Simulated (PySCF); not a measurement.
Telling isomers of C₄H₄FN₃O apart by NMR

[PySCF 2.14.0 with density-fitted response routines: GFN2-xTB structure; PBE0/pcSseg-1 with gauge-including orbitals; one conformer; no solvent; fast rotation and ring inversion assumed for equivalent nuclei; non-relativistic Hamiltonian]

Referencing at the same level of theory: ¹H (31.72 ppm) and ¹³C (186.93 ppm) against TMS. Splittings of carbon signals by F and P are missing where no couplings were computed. Where no couplings were computed, multiplicities follow the n + 1 count of equivalent neighbours, and m marks all less simple cases (inequivalent or close neighbours, rings, F or P nearby). Shifts are as computed. Against solution values, carbons near 30 ppm lie about +3 ppm off and those near 130 ppm about +5 ppm. Of 1211 compounds with measured shifts, 218 miss one by over three times the rms of a fit or turn the order of signals round; such compounds aren't used in these exercises.

(1) Tabulate the signals of `CC(=O)n1nncc1F`, `COc1nnncc1F` and their relative energies.

(2) What is the quickest way to tell CC(=O)n1nncc1F from COc1nnncc1F?

Answers

(1) 
```json
{"SMILES": "CC(=O)n1nncc1F", "carbon types": "2×C 1×CH 1×CH3", "δC": "173.0, 167.8, 119.8, 25.9", "δH": "7.37 (m, 1H), 2.90 (s, 3H)", "E rel. (kcal/mol)": "0.0"}
{"SMILES": "COc1nnncc1F", "carbon types": "2×C 1×CH 1×CH3", "δC": "160.5, 158.2, 140.9, 57.2", "δH": "8.99 (m, 1H), 4.55 (s, 3H)", "E rel. (kcal/mol)": "26.6"}
```

Energies are electronic energies at PBE0/pcSseg-1 on these geometries, without zero-point or thermal terms, each for the one conformer computed, which needn't be the lowest.

(2) Both give the same number of carbon signals, with the same numbers of each carbon type, so the positions decide. The first has a methyl carbon α to a carbonyl (CH3) at 25.9 ppm, the second a methyl carbon bonded to O (CH3) at 57.2 ppm. Their most deshielded carbons lie at 173.0 and 160.5 ppm. In the proton spectra the most deshielded non-exchanging signals are 7.37 (m, 1H) and 8.99 (m, 1H).

Run times: of two timed runs behind this (PBE0/pcSseg-1 NMR shielding; inputs of 13 atoms), the shorter needed 21 s of wall time and the longer 22 s, on one thread of Arm Neoverse V1 or Arm Neoverse V2. The hosts were shared with other jobs, which can slow a run.
